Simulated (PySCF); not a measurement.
**Telling isomers of C$_{5}$H$_{7}$FSi apart by NMR**

- σ from GIAO-PBE0/pcSseg-1
- geometry: GFN2-xTB
- program: PySCF 2.14
- one computed conformer, in vacuum, no relativistic terms, rapidly exchanging positions averaged

Chemical shifts δ = σref − σ; 1H and 13C against TMS, all at this level. Splittings of carbon signals by F and P are missing where no couplings were computed. Where no couplings were computed, multiplicities follow the n + 1 count of equivalent neighbours, and m marks all less simple cases (inequivalent or close neighbours, rings, F or P nearby). Shifts are as computed. Against solution values, carbons near 30 ppm lie about +3 ppm off and those near 130 ppm about +5 ppm. Of 1211 compounds with measured shifts, 218 miss one by over three times the rms of a fit or turn the order of signals round; such compounds aren't used in these exercises.

(1) Tabulate the signals of `C#C[Si@@H]1CC[C@@H]1F`, `CC1=C[SiH2]C=C1F`, `C#C[C@@H]1C[SiH2][C@H]1F`, `C[Si@H]1C=CC=C1F`, `C[Si]1(F)C=CC=C1` and their relative energies.

(2) What is the quickest way to tell C#C[Si@@H]1CC[C@@H]1F from CC1=C[SiH2]C=C1F?

(3) What is the quickest way to tell C#C[C@@H]1C[SiH2][C@H]1F from C[Si@H]1C=CC=C1F?

(4) What is the quickest way to tell CC1=C[SiH2]C=C1F from C#C[C@@H]1C[SiH2][C@H]1F?

Answers

(1) 
```tsv
SMILES	carbon types	δC	δH	E rel. (kcal/mol)
C#C[Si@@H]1CC[C@@H]1F	1×C 2×CH 2×CH2	108.9, 92.5, 85.3, 34.2, 7.5	5.29 (m, 1H), 5.16 (m, 1H), 2.89 (m, 1H), 2.72 (m, 1H), 2.25 (d, 1H), 1.47 (m, 1H), 1.12 (m, 1H)	82.1
CC1=C[SiH2]C=C1F	2×C 2×CH 1×CH3	180.8, 162.2, 129.2, 99.7, 21.2	5.91 (m, 1H), 5.09 (m, 1H), 4.56 (m, 2H), 2.20 (s, 3H)	46.0
C#C[C@@H]1C[SiH2][C@H]1F	1×C 3×CH 1×CH2	99.0, 92.8, 79.1, 36.6, 11.8	5.35 (m, 1H), 4.76 (m, 1H), 4.70 (m, 1H), 3.48 (m, 1H), 1.99 (d, 1H), 1.85 (m, 1H), 1.29 (m, 1H)	93.6
C[Si@H]1C=CC=C1F	1×C 3×CH 1×CH3	191.1, 153.7, 129.3, 124.8, -7.0	7.03 (m, 1H), 6.37 (m, 1H), 5.60 (m, 1H), 4.73 (m, 1H), 0.47 (d, 3H)	47.5
C[Si]1(F)C=CC=C1	4×CH 1×CH3	155.5, 133.3, -3.7	7.06 (m, 2H), 5.83 (m, 2H), 0.49 (m, 3H)	0.0
```

Energies are electronic energies at PBE0/pcSseg-1 on these geometries, without zero-point or thermal terms, each for the one conformer computed, which needn't be the lowest.

(2) Both give the same number of carbon signals, but DEPT or the intensities differ. The first has an alkyne carbon (C) at 85.3 ppm, the second a fully substituted alkene carbon (C) at 180.8 ppm. Their most deshielded carbons lie at 108.9 and 180.8 ppm. In the proton spectra the most deshielded non-exchanging signals are 5.29 (m, 1H) and 5.91 (m, 1H).

(3) Both give the same number of carbon signals, but DEPT or the intensities differ. The first has an alkyne carbon (C) at 92.8 ppm, the second a fully substituted alkene carbon (C) at 191.1 ppm. Their most deshielded carbons lie at 99.0 and 191.1 ppm. In the proton spectra the most deshielded non-exchanging signals are 5.35 (m, 1H) and 7.03 (m, 1H).

(4) Both give the same number of carbon signals, but DEPT or the intensities differ. The first has a fully substituted alkene carbon (C) at 180.8 ppm, the second an alkyne carbon (C) at 92.8 ppm. Their most deshielded carbons lie at 180.8 and 99.0 ppm. In the proton spectra the most deshielded non-exchanging signals are 5.91 (m, 1H) and 5.35 (m, 1H).

Cost: 5 timed runs behind this (PBE0/pcSseg-1 NMR shielding; inputs of 14 atoms) took 20 to 43 s of wall time each (median 37 s), on one thread of Arm Neoverse N1 or Arm Neoverse V1. The hosts were shared with other jobs, which can slow a run.
